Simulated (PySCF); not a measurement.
Input for PySCF:
```python
from pyscf import gto, scf, dft
import numpy

mol = gto.M(
    atom='''
C    -0.00000000   -0.00000000   -0.46866096
C     0.00000000    0.00000000    0.72327087
H    -0.00000000   -0.00000000   -1.52765945
''',
    basis='aug-cc-pvdz',
    spin=1,
    verbose=4,
)
print('smallest overlap eigenvalue', numpy.linalg.eigvalsh(mol.intor('int1e_ovlp'))[0])

mf = dft.UKS(mol)
mf.xc = 'lda,vwn'
mf = mf.density_fit(auxbasis='def2-universal-jkfit')
mf.kernel()
```

Task: What does this run give for the total energy, nuclear repulsion energy, Mulliken (on the basis functions themselves) charges in atom order?

Result: 
```
Item                                                                                     Result
------------------------------------------------------------------  ---------------------------
total energy                                                                     -151.753037 Ry
nuclear repulsion energy                                                             20.3915 Eh
Mulliken (on the basis functions themselves) charges in atom order  C1 1.05, C2 -0.85, H3 -0.20
```

These values belong to the state on which the SCF converged, which isn't shown to be the lowest. The large Mulliken charges on the carbons come from sharing out diffuse basis functions between atoms and don't measure a real charge separation.
